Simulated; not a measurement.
Series (Me2GaX)2: r2SCAN-D4/def2-TZVP single points on relaxed structures, gas phase. Core potentials for Sb, Te, no spin–orbit coupling. Binding counts from free atoms in the multiplicity of their measured ground term, without zero-point energy. The structures are stationary points that may keep the symmetry of their start.

Task: Estimate the order by gap (eV), lowest first.
A. (Me2Ga-mu-CCH)2 (C8H14Ga2) (singlet)
B. (Me2Ga-mu-TeMe)2 (C6H18Ga2Te2) (singlet)
C. (Me2Ga-mu-SbH2)2 (C4H16Ga2Sb2) (singlet)
D. (Me2Ga-mu-NCS)2 (C6H12Ga2N2S2) (singlet)
E. (Me2Ga-mu-Br)2 (C4H12Br2Ga2) (singlet)
F. (Me2Ga-mu-SMe)2 (C6H18Ga2S2) (singlet)

Result: C (3.77), D (4.17), B (4.26), A (4.53), F (5.45), E (6.06).

In full:

```csv
species,atoms,state,geometry,HOMO (eV),LUMO (eV),gap (eV),binding per atom (eV),point group (within 0.1 Å)
(Me2Ga-mu-Br)2 (C4H12Br2Ga2),20,singlet,r2SCAN-D4/def2-SVP,-6.66,-0.60,6.06,3.63,–
(Me2Ga-mu-CCH)2 (C8H14Ga2),24,singlet,PBE-D4/def2-SVP,-6.35,-1.82,4.53,4.04,–
(Me2Ga-mu-NCS)2 (C6H12Ga2N2S2),24,singlet,r2SCAN-D4/def2-SVP,-6.39,-2.22,4.17,4.06,–
(Me2Ga-mu-SbH2)2 (C4H16Ga2Sb2),24,singlet,r2SCAN-D4/def2-SVP,-5.87,-2.10,3.77,3.30,C2
(Me2Ga-mu-SMe)2 (C6H18Ga2S2),28,singlet,PBE-D4/def2-SVP,-6.11,-0.66,5.45,3.75,–
(Me2Ga-mu-TeMe)2 (C6H18Ga2Te2),28,singlet,PBE0-D4/def2-SVP,-5.68,-1.42,4.26,3.64,Cs
```

The gap (eV) runs from 3.77 ((Me2Ga-mu-SbH2)2) to 6.06 ((Me2Ga-mu-Br)2).

Timing: 20 of the runs behind this (inputs of 20 to 28 atoms) took 14 s to 3.2 min of wall time each (median 34 s), on 4 threads of Arm Neoverse V1 or Arm Neoverse V2. For example: PBE0-D4/def2-SVP single point (24 atoms), 15 s; PBE0-D4/def2-SVP relaxation (28 atoms), 2.5 min. Each time covers all that its run computed. The hosts were shared with other jobs. The program was a development build.
